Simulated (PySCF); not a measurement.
From one molecule to another.

First species: Ag(CO)(OH), CHAgO₂ (singlet state).
Bonds: Ag1–C2, Ag1–O4, C2–O3. Hydrogens: H5 on O4.

Second species: 2-ethylhexanal, C8H16O.
SMILES: `CCCC[C@@H](C=O)CC`

Levels: CAM-B3LYP/def2-SVPD for HOMO energy, LUMO energy, HOMO–LUMO gap and static isotropic polarisability; TDDFT CAM-B3LYP/def2-SVPD for lowest singlet excitation; TDA CAM-B3LYP/def2-SVPD for lowest triplet excitation (Tamm–Dancoff); ΔSCF CAM-B3LYP/def2-SVPD for vertical ionisation energy. Geometries: PBE0-D3(BJ)/def2-SVP. Each species is one conformer at its optimised geometry, gas phase (atoms past krypton carry core potentials, spin–orbit coupling is left out). Electronic properties by PySCF.

```tsv
property	column X	column Y
HOMO energy	-8.78 eV	-8.47 eV
LUMO energy	0.46 eV	-1.36 eV
HOMO–LUMO gap	9.24 eV	7.11 eV
lowest singlet excitation	4.25 eV	4.20 eV
lowest triplet excitation (Tamm–Dancoff)	3.66 eV	4.03 eV
static isotropic polarisability	101.0 au	47.6 au
vertical ionisation energy	9.64 eV	9.37 eV
```

(1) Which column belongs to which species?

(2) How does each property change from the first species to the second?

Results:

(1) Column X is the second species and column Y the first. The first has 5 atoms and 70 electrons, the second 25 and 72.

(2) HOMO energy -0.31 eV; LUMO energy +1.82 eV; HOMO–LUMO gap +2.13 eV; lowest singlet excitation +0.05 eV; lowest triplet excitation (Tamm–Dancoff) -0.37 eV; static isotropic polarisability +53.4 au; vertical ionisation energy +0.27 eV.

On the first: The 10 singlets span 4.20 to 6.48 eV, and their oscillator strengths add up to 0.37. No computed singlet falls in the visible range (750 to 380 nm, 1.65 to 3.26 eV); S1 lies 0.94 eV above its blue end. Atoms past krypton carry effective core potentials; spin–orbit coupling is left out.

On the second: The ΔSCF ionisation energy exceeds −ε(HOMO) by 0.86 eV with CAM-B3LYP. The vertical singlet–triplet gap S1 − T1 is 0.59 eV (TDDFT singlet less Tamm–Dancoff triplet; S1: HOMO→LUMO, weight 0.95; T1: HOMO→LUMO, weight 0.94).

Run times: of two timed runs behind this (TDDFT CAM-B3LYP/def2-SVPD; inputs of 5 to 25 atoms), the shorter took 38 s of wall time and the longer 4 min, on one thread (processor not recorded).
